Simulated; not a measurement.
Reactions of C2H5ClZn, SMILES `C[CH2][Zn][Cl]`.

Computed with an electronic-structure code on PBE0-D4/def2-TZVP structures; ΔE is electronic, products minus reactants. CCSD(T)/CBS adds triple-zeta CCSD(T) − MP2 to the extrapolated MP2 energy (def2 sets, frozen cores). This one scheme is used for every species. DFT in def2-TZVPP. B3LYP here is the variant with VWN-RPA as its local correlation; programs differ in this. Scalar relativity is left out up to krypton. One conformer a species, not always the lowest.

| reaction | CCSD(T)/CBS(def2) (kJ/mol) |
| --- | --- |
| `C[CH2][Zn][Cl]` + `F[SiH3]` → `[F][Zn][Cl]` + `CC[SiH3]` | ? |
| `C[CH2][Zn][Cl]` + HCl → `[Cl][Zn][Cl]` + `CC` | -150 |
| `C[CH2][Zn][Cl]` + `C=CF` → `C[CH2][Zn][F]` + `C=CCl` | 40 |
| `C[CH2][Zn][Cl]` + CH₃SH → `C[S][Zn][Cl]` + `CC` | -104 |
| `C[CH2][Zn][Cl]` + BH₃ → `[BH2][Zn][CH2]C` + HCl | 175 |
| `C[CH2][Zn][Cl]` + CH₃OH → `C[O][Zn][Cl]` + `CC` | -46 |
| `C[CH2][Zn][Cl]` + `C[SiH](F)S` → `[SH][Zn][Cl]` + `CC[SiH](C)F` | ? |

Q: Fill in the missing values. (Best estimate.)

A: The calculation gave: `C[CH2][Zn][Cl]` + `F[SiH3]` → `[F][Zn][Cl]` + `CC[SiH3]`: +52.4 kJ/mol; `C[CH2][Zn][Cl]` + `C[SiH](F)S` → `[SH][Zn][Cl]` + `CC[SiH](C)F`: -46.4 kJ/mol.

Largest T1 diagnostic: 0.016, for `[F][Zn][Cl]`.

Wall times of runs on species here (2 to 14 atoms): PBE0-D4/def2-TZVPP single point (19 runs), 0.2 to 3.1 s each; PBE0-D4/def2-TZVP vibrational analysis (18 runs), 1.5 s to 1.7 min each. They ran on 2 to 4 threads of various AMD EPYC, Arm Neoverse and Intel Xeon processors (where recorded). Some hosts were shared, and the program was a development build.
